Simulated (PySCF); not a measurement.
**Telling isomers of C₃H₁₂OSi₃ apart by NMR**

A single conformation, averaged over atoms made equivalent by symmetry, fast rotation or ring inversion, no solvent model, no relativistic terms. σ from GIAO-PBE0/pcSseg-1; geometry from GFN2-xTB; PySCF 2.14.

Scale: ¹H (31.72 ppm) and ¹³C (186.93 ppm) vs TMS (reference shieldings calculated alike). Where no couplings were computed, multiplicities follow the n + 1 count of equivalent neighbours, and m marks all less simple cases (inequivalent or close neighbours, rings, F or P nearby). Shifts are as computed. Against solution values, carbons near 30 ppm lie about +3 ppm off and those near 130 ppm about +5 ppm. Of 1309 compounds with measured shifts, 239 miss one by over three times the rms of a fit or turn the order of signals round; such compounds aren't used in these exercises.

(1) Tabulate the signals of `CC(=O)[Si](C)([SiH3])[SiH3]`, `C[C@H]1C[SiH2]O[SiH2][SiH2]1`, `C=CCO[SiH2][SiH2][SiH3]` and their relative energies.

(2) What is the quickest way to tell CC(=O)[Si](C)([SiH3])[SiH3] from C[C@H]1C[SiH2]O[SiH2][SiH2]1?

(3) What is the quickest way to tell CC(=O)[Si](C)([SiH3])[SiH3] from C=CCO[SiH2][SiH2][SiH3]?

(4) What is the quickest way to tell C[C@H]1C[SiH2]O[SiH2][SiH2]1 from C=CCO[SiH2][SiH2][SiH3]?

Results:

(1) 
| SMILES | carbon types | δC | δH | E rel. (kcal/mol) |
| --- | --- | --- | --- | --- |
| CC(=O)[Si](C)([SiH3])[SiH3] | 1×C 2×CH3 | 243.6, 41.9, -5.1 | 3.60 (s, 6H), 2.40 (s, 3H), 0.38 (s, 3H) | 51.4 |
| C[C@H]1C[SiH2]O[SiH2][SiH2]1 | 1×CH 1×CH2 1×CH3 | 22.5, 20.5, 17.5 | 5.85 (m, 1H), 5.70 (m, 1H), 5.28 (m, 1H), 5.03 (m, 1H), 4.02 (m, 1H), 3.60 (m, 1H), 2.00 (m, 1H), 1.51 (d, 3H), 1.51 (m, 1H), 0.72 (m, 1H) | 0.0 |
| C=CCO[SiH2][SiH2][SiH3] | 1×CH 2×CH2 | 142.2, 118.8, 71.0 | 5.97 (m, 1H), 5.69 (m, 1H), 5.62 (m, 1H), 5.36 (t, 2H), 4.43 (d, 2H), 3.62 (t, 3H), 3.37 (m, 2H) | 61.3 |

Energies are electronic energies at PBE0/pcSseg-1 on these geometries, without zero-point or thermal terms, each for the one conformer computed, which needn't be the lowest.

(2) Both give the same number of carbon signals, but DEPT or the intensities differ. The first has a carbonyl carbon (C) at 243.6 ppm, the second an sp3 CH2 bonded to Si at 20.5 ppm. Their most deshielded carbons lie at 243.6 and 22.5 ppm. In the proton spectra the most deshielded non-exchanging signals are 3.60 (s, 6H) and 5.85 (m, 1H).

(3) Both give the same number of carbon signals, but DEPT or the intensities differ. The first has a carbonyl carbon (C) at 243.6 ppm, the second an alkene CH at 142.2 ppm. In the proton spectra the most deshielded non-exchanging signals are 3.60 (s, 6H) and 5.97 (m, 1H).

(4) Both give the same number of carbon signals, but DEPT or the intensities differ. The first has a methyl carbon (CH3) at 22.5 ppm, the second an alkene CH at 142.2 ppm.

Cost: 3 timed runs behind this (PBE0/pcSseg-1 NMR shielding; inputs of 19 atoms) needed 44 to 83 s of wall time each, on one thread of Arm Neoverse N1 or Arm Neoverse V1. The hosts were shared, so the times are rough.
